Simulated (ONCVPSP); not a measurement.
Np (Z = 93): one change to an ONCV potential, before and after

ONCVPSP 4.0.1 input, shortened (lines: element, Z, core and valence counts, functional; n l f; lmax; l rc ep ncon nbas qcut; lloc lpopt rc5 dvloc0; l nproj debl; icmod fcfact rcfact), PBE, scalar-relativistic:

```
  Np 93.00   13    5        4      upf
    1    0    2.00
    2    0    2.00
    2    1    6.00
    3    0    2.00
    3    1    6.00
    3    2   10.00
    4    0    2.00
    4    1    6.00
    4    2   10.00
    4    3   14.00
    5    0    2.00
    5    1    6.00
    5    2   10.00
    5    3    4.00
    6    0    2.00
    6    1    6.00
    6    2    1.00
    7    0    1.00
    3
    0    2.45    0.00    3    7    5.60
    1    2.20    0.00    3    7    7.10
    2    2.75    0.00    4    8    3.70
    3    1.95    0.00    4    8   10.00
    4    5    1.80   -1.00
    0    2    3.20
    1    2    1.70
    2    2    3.70
    3    2    1.80
    1    0.25    0.00
```

Change: f: rc 1.36; local potential polynomial inside 1.36 bohr (lpopt 5, dvloc0 -1 Ha).

Cutoffs: the cutoffs (Ha) at which the residual kinetic energy of the hardest occupied pseudo-wave falls to 1 and 0.1 mHa per electron; they do not see the model core or the augmentation charge, which bear on the density cutoff. Errors are all-electron minus pseudo energies relative to the spin-unpolarised reference configuration.

Problem. How do hardness, ghosts and transferability respond?

Solution. The potential gets harder (35 Ha and 40 Ha → 47 Ha and 93 Ha); a bound ghost appears in s, which as a rule spoils a file; of the 4 tests that both files solve, the error grows in 1 and shrinks in 0 by more than 15 % and 0.3 meV (median size 11.2 → 11.6 meV); the range in which the s phases agree widens (upper end 1.3 → 3.8); the range in which the p phases agree narrows (upper end 4.9 → 1.4). A smaller radius makes the pseudo-wave follow the all-electron one further in, where it bends more sharply, so more plane waves are needed.

```tsv
quantity	base	changed
cutoff, loose	35 Ha	47 Ha
cutoff, tight	40 Ha	93 Ha
loose cutoff by channel	s 9.8 Ha, p 15 Ha, d 5.0 Ha, f 35 Ha	s 9.8 Ha, p 15 Ha, d 5.0 Ha, f 47 Ha
bound ghosts	none	s
GHOST(+) flags under 300 eV	s at 36.8 eV, p at 145.4 eV	p at 39.8 eV, d at 127.1 eV
error for 5f4 6s2 6p6 6d1 7s2, meV [ΔE -6.82 eV]	+3.3	+3.4
error for 5f4 6s2 6p6 6d1 7s0, meV [ΔE 12.25 eV]	-7.5	-7.2
error for 5f4 6s2 6p6 6d0 7s0, meV [ΔE 30.60 eV]	-15	-16
error for 5f5 6s2 6p6 6d1 7s0, meV [ΔE 0.50 eV]	-31	-61
s: phases at 2.49 bohr within 0.05 rad from the reference energy up to (Ha; the scan ends near 5)	1.3	3.8
p: phases at 2.24 bohr within 0.05 rad from the reference energy up to (Ha; the scan ends near 5)	4.9	1.4
d: phases at 2.79 bohr within 0.05 rad from the reference energy up to (Ha; the scan ends near 5)	1.6	1.5
rms error of d²Exc/dni dnj with the model core, mHa	1.28	1.09
```

 A true bound ghost makes a file unfit for plane-wave use even where its test errors are small: the radial tests pick states by their node count and pass the ghost by.

The phases are scanned on a grid, which can step over a narrow ghost, so a range of agreement may be shorter than given.

Cost: of two timed runs behind this, the shorter took 7.7 s of wall time and the longer 7.8 s, on one thread (processor not recorded).
